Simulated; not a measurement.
`Sc1ccc(C#Cc2ccc(C#Cc3ccccc3)cc2)cc1` with charge +1, relaxed as a doublet with UKS r2SCAN-D4/def2-SVP, starting from the r2SCAN-D4/def2-SVP geometry of the neutral singlet. Force threshold 0.03 eV/Å.

Start:

| atom | x (Å) | y (Å) | z (Å) |
| --- | --- | --- | --- |
| S1 | 6.2874 | -5.0243 | 5.5649 |
| C2 | 5.1947 | -4.0650 | 4.5631 |
| C3 | 5.5816 | -2.8752 | 3.9227 |
| C4 | 4.6715 | -2.1658 | 3.1449 |
| C5 | 3.3454 | -2.6204 | 2.9802 |
| C6 | 2.4175 | -1.8966 | 2.1797 |
| C7 | 1.6219 | -1.2807 | 1.4812 |
| C8 | 0.6979 | -0.5669 | 0.6674 |
| C9 | -0.1468 | 0.4201 | 1.2233 |
| C10 | -1.0481 | 1.1151 | 0.4266 |
| C11 | -1.1414 | 0.8511 | -0.9584 |
| C12 | -2.0646 | 1.5622 | -1.7753 |
| C13 | -2.8579 | 2.1741 | -2.4792 |
| C14 | -3.7819 | 2.8850 | -3.2994 |
| C15 | -3.4005 | 4.0865 | -3.9358 |
| C16 | -4.3079 | 4.7773 | -4.7377 |
| C17 | -5.6056 | 4.2880 | -4.9203 |
| C18 | -5.9933 | 3.0985 | -4.2942 |
| C19 | -5.0941 | 2.3996 | -3.4902 |
| C20 | -0.2969 | -0.1358 | -1.5145 |
| C21 | 0.6044 | -0.8304 | -0.7178 |
| C22 | 2.9671 | -3.8161 | 3.6301 |
| C23 | 3.8749 | -4.5266 | 4.4071 |
| H24 | 7.3711 | -4.2321 | 5.4157 |
| H25 | 6.6029 | -2.4988 | 4.0317 |
| H26 | 4.9837 | -1.2421 | 2.6511 |
| H27 | -0.0827 | 0.6324 | 2.2934 |
| H28 | -1.6968 | 1.8765 | 0.8668 |
| H29 | -2.3856 | 4.4652 | -3.7906 |
| H30 | -3.9991 | 5.7068 | -5.2248 |
| H31 | -6.3144 | 4.8329 | -5.5503 |
| H32 | -7.0067 | 2.7111 | -4.4337 |
| H33 | -5.3929 | 1.4699 | -2.9993 |
| H34 | -0.3612 | -0.3482 | -2.5846 |
| H35 | 1.2530 | -1.5920 | -1.1578 |
| H36 | 1.9445 | -4.1843 | 3.5151 |
| H37 | 3.5587 | -5.4512 | 4.8989 |

Question: Estimate the energy that the relaxation releases and the steps that it takes.

Answer: 15.4 kcal/mol, in 26 steps; 3.3 min on 2 threads of AMD EPYC 7R13 on a shared host and a share (18 GiB) of an NVIDIA H100 80GB HBM3. The force fell under the threshold at step 25, but the optimiser went on. No frequencies were taken in this run, so the end may be a saddle point.

Question: Does the start keep its bonding?

Answer: By distances, no bond broke or formed. The bond that changes most is S1–C2, from 1.77 to 1.74 Å (atoms count from 1).

Question: Predict the relaxed structure.

Answer: 
```tsv
atom	x (Å)	y (Å)	z (Å)
S1	6.317	-4.681	5.691
C2	5.205	-3.888	4.614
C3	5.143	-4.159	3.225
C4	4.234	-3.490	2.428
C5	3.351	-2.524	2.987
C6	2.432	-1.845	2.179
C7	1.623	-1.243	1.467
C8	0.707	-0.557	0.663
C9	-0.167	0.415	1.232
C10	-1.066	1.095	0.439
C11	-1.136	0.836	-0.961
C12	-2.048	1.529	-1.766
C13	-2.850	2.143	-2.474
C14	-3.763	2.844	-3.281
C15	-4.619	3.822	-2.708
C16	-5.517	4.511	-3.513
C17	-5.579	4.242	-4.889
C18	-4.738	3.278	-5.466
C19	-3.834	2.580	-4.676
C20	-0.264	-0.138	-1.529
C21	0.636	-0.818	-0.737
C22	3.421	-2.259	4.385
C23	4.329	-2.928	5.181
H24	6.916	-5.465	4.765
H25	5.814	-4.898	2.779
H26	4.187	-3.700	1.357
H27	-0.113	0.615	2.305
H28	-1.736	1.841	0.875
H29	-4.560	4.021	-1.636
H30	-6.176	5.264	-3.073
H31	-6.288	4.789	-5.517
H32	-4.794	3.075	-6.538
H33	-3.173	1.827	-5.111
H34	-0.319	-0.337	-2.602
H35	1.305	-1.563	-1.173
H36	2.747	-1.520	4.822
H37	4.375	-2.717	6.253
```
Bond lengths: 24 × C–C 1.23 to 1.43 Å; 1 × C–S 1.74 Å; 13 × C–H 1.09 Å; 1 × H–S 1.35 Å.
